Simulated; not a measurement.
Reactions of C4H8O (`CCCC=O`).

Calculated with an electronic-structure code (gas phase, PBE0-D4/def2-TZVP geometries, no zero-point term in ΔE). CCSD(T)/CBS is the MP2 limit (def2-TZVPP, def2-QZVPP) plus CCSD(T) − MP2 in def2-TZVPP, frozen cores. This one scheme is used for every species. Functionals use def2-TZVPP. One conformer a species, not always the lowest.

```
                                                                   reaction  CCSD/CBS(def2) (kJ/mol)  ωB97X-V (kJ/mol)  CCSD(T)/CBS(def2) (kJ/mol)
                                        `CCCC=O` + `OCO` → `O=CCOCO` + `CC`                       47                40                          47
                                  `CCCC=O` + `C=CNC` → `CN/C=C/C=O` + `CCC`                      -34               -39                         -37
                                        `CCCC=O` + `CSC` → `CCCCSC` + `C=O`                       33                37                          32
`CCCC=O` + `O[Si@@H](Cl)[Si@@H](O)Cl` → `CO[Si@H](Cl)[Si@H](O)Cl` + `CCC=O`                       55                50                          55
             `CCCC=O` + `[AlH2][NH][SiH3]` → `O=C[N]([AlH2])[SiH3]` + `CCC`                      -34               -40                         -37
                                      `CCCC=O` + `N=CO` → `COC=N` + `CCC=O`                       47                43                          47
                              `CCCC=O` + `C[SiH2]O` → `CCO[SiH2]C` + `CC=O`                       43                37                          43
                                           `CCCC=O` + HCl → `CCCl` + `CC=O`                       18                16                          18
                                      `CCCC=O` + `C#CC` → `CC#CCCC` + `C=O`                       17                19                          17
                                    `CCCC=O` + `CCCCC` → `CCCCCCCC=O` + CH₄                       -5                -5                          -7
```

Largest T1 diagnostic: 0.015, for `O=C[N]([AlH2])[SiH3]`.

Wall-clock times of runs on species here (2 to 25 atoms): PBE0-D4/def2-TZVPP single point (27 runs), 0.2 to 7 s each on 2 to 4 threads, plus one NVIDIA H100 GPU for 7 of the runs; PBE0-D4/def2-TZVP vibrational analysis (17 runs), 1.5 s to 3.6 min each on 2 to 4 threads, plus one NVIDIA H100 GPU for one of the runs. They ran on various AMD EPYC, Arm Neoverse and Intel Xeon processors (where recorded). Some hosts and some GPUs were shared, and the program was a development build.
